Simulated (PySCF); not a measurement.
A calculated (PW91, PySCF 2.14, x2c-TZVPPall with one added diffuse shell each of s, p, d, f type, the spin-free X2C one-electron Hamiltonian (Gaussian nucleus)) atom or ion has these occupied shells.

```json
{"shell": "1s α", "electrons": "1", "orbital energy (eV)": "-92875.8", "rms radius, mean of both spins (bohr)": "0.0175"}
{"shell": "1s β", "electrons": "1", "orbital energy (eV)": "-92875.7", "rms radius, mean of both spins (bohr)": "0.0175"}
{"shell": "2s α", "electrons": "1", "orbital energy (eV)": "-16760.9", "rms radius, mean of both spins (bohr)": "0.0706"}
{"shell": "2s β", "electrons": "1", "orbital energy (eV)": "-16760.9", "rms radius, mean of both spins (bohr)": "0.0706"}
{"shell": "2p α", "electrons": "3", "orbital energy (eV)": "-14382.3", "rms radius, mean of both spins (bohr)": "0.0654"}
{"shell": "2p β", "electrons": "3", "orbital energy (eV)": "-14382.3", "rms radius, mean of both spins (bohr)": "0.0654"}
{"shell": "3s α", "electrons": "1", "orbital energy (eV)": "-4069.9", "rms radius, mean of both spins (bohr)": "0.180"}
{"shell": "3s β", "electrons": "1", "orbital energy (eV)": "-4069.8", "rms radius, mean of both spins (bohr)": "0.180"}
{"shell": "3p α", "electrons": "3", "orbital energy (eV)": "-3388.9", "rms radius, mean of both spins (bohr)": "0.183"}
{"shell": "3p β", "electrons": "3", "orbital energy (eV)": "-3388.8", "rms radius, mean of both spins (bohr)": "0.183"}
{"shell": "3d α", "electrons": "5", "orbital energy (eV)": "-2677.7", "rms radius, mean of both spins (bohr)": "0.168"}
{"shell": "3d β", "electrons": "5", "orbital energy (eV)": "-2677.7", "rms radius, mean of both spins (bohr)": "0.168"}
{"shell": "4s α", "electrons": "1", "orbital energy (eV)": "-947.43", "rms radius, mean of both spins (bohr)": "0.393"}
{"shell": "4s β", "electrons": "1", "orbital energy (eV)": "-947.38", "rms radius, mean of both spins (bohr)": "0.393"}
{"shell": "4p α", "electrons": "3", "orbital energy (eV)": "-722.85", "rms radius, mean of both spins (bohr)": "0.420"}
{"shell": "4p β", "electrons": "3", "orbital energy (eV)": "-722.80", "rms radius, mean of both spins (bohr)": "0.420"}
{"shell": "4d α", "electrons": "5", "orbital energy (eV)": "-459.11", "rms radius, mean of both spins (bohr)": "0.445"}
{"shell": "4d β", "electrons": "5", "orbital energy (eV)": "-459.04", "rms radius, mean of both spins (bohr)": "0.445"}
{"shell": "4f α", "electrons": "7", "orbital energy (eV)": "-174.35", "rms radius, mean of both spins (bohr)": "0.468"}
{"shell": "4f β", "electrons": "7", "orbital energy (eV)": "-174.28", "rms radius, mean of both spins (bohr)": "0.468"}
{"shell": "5s α", "electrons": "1", "orbital energy (eV)": "-172.75", "rms radius, mean of both spins (bohr)": "0.858"}
{"shell": "5s β", "electrons": "1", "orbital energy (eV)": "-172.62", "rms radius, mean of both spins (bohr)": "0.858"}
{"shell": "5p α", "electrons": "3", "orbital energy (eV)": "-108.41", "rms radius, mean of both spins (bohr)": "0.975"}
{"shell": "5p β", "electrons": "3", "orbital energy (eV)": "-108.25", "rms radius, mean of both spins (bohr)": "0.975"}
{"shell": "5d α", "electrons": "5", "orbital energy (eV)": "-34.806", "rms radius, mean of both spins (bohr)": "1.26"}
{"shell": "5d β", "electrons": "5", "orbital energy (eV)": "-34.378", "rms radius, mean of both spins (bohr)": "1.26"}
{"shell": "6s α", "electrons": "1", "orbital energy (eV)": "-18.383", "rms radius, mean of both spins (bohr)": "2.16"}
{"shell": "6p α", "electrons": "3", "orbital energy (eV)": "-6.838", "rms radius, mean of both spins (bohr)": "2.94"}
{"shell": "6p β", "electrons": "2", "orbital energy (eV)": "-5.733", "rms radius, mean of both spins (bohr)": "2.94"}
```

Q: Name the element and its charge.

A: Po (polonium, neutral), in [Xe] 4f14 5d10 6s1 6p5, high-spin 3P determinant (an excited configuration).
